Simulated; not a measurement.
The same molecule with X = Ti, Zr, Hf. PBE0-D4/def2-TZVP geometries, multiplicity 1.

Elements past krypton have def2 core potentials. Scalar relativity is left out up to krypton.

| X | molecule | mean X–C bond length / Å | HOMO energy (PBE/def2-TZVPP) / eV | HOMO–LUMO gap (B3LYP/def2-TZVPP) / eV | LUMO energy (ωB97M-V/def2-TZVPP) / eV |
| --- | --- | --- | --- | --- | --- |
| Zr | `[CH3][Zr]([CH3])([CH3])[CH3]` | 2.217 | -6.08 | 6.20 | 0.93 |
| Hf | `[CH3][Hf]([CH3])([CH3])[CH3]` | 2.217 | -6.05 | 6.60 | 1.13 |

Give the row for X = Ti, `[CH3][Ti]([CH3])([CH3])[CH3]`. (Best estimate.)

Computed: 
```csv
X,molecule,mean X–C bond length / Å,HOMO energy (PBE/def2-TZVPP) / eV,HOMO–LUMO gap (B3LYP/def2-TZVPP) / eV,LUMO energy (ωB97M-V/def2-TZVPP) / eV
Ti,`[CH3][Ti]([CH3])([CH3])[CH3]`,2.064,-6.15,5.66,0.98
```

From Ti to Hf the mean X–C bond length isn't monotonic: highest at Zr, lowest at Ti; the HOMO energy (PBE/def2-TZVPP) rises at each step, by 0.10 eV in all; the HOMO–LUMO gap (B3LYP/def2-TZVPP) rises at each step, by 0.94 eV in all; the LUMO energy (ωB97M-V/def2-TZVPP) isn't monotonic: highest at Hf, lowest at Zr.

B3LYP here is the variant with VWN-RPA as its local correlation; programs differ in this.

Positive LUMOs are unbound, so they and the gaps depend on the basis.

Wall times of runs on species here (17 atoms): PBE0-D4/def2-TZVPP single point (3 runs), 1.9 to 17 s each; PBE0-D4/def2-TZVP relaxation (3 runs), 53 s to 2.1 min each. They ran on one NVIDIA H100 GPU, with 2 threads of AMD EPYC 7R13. The hosts and some GPUs were shared, so the times are rough. The program was a development build.
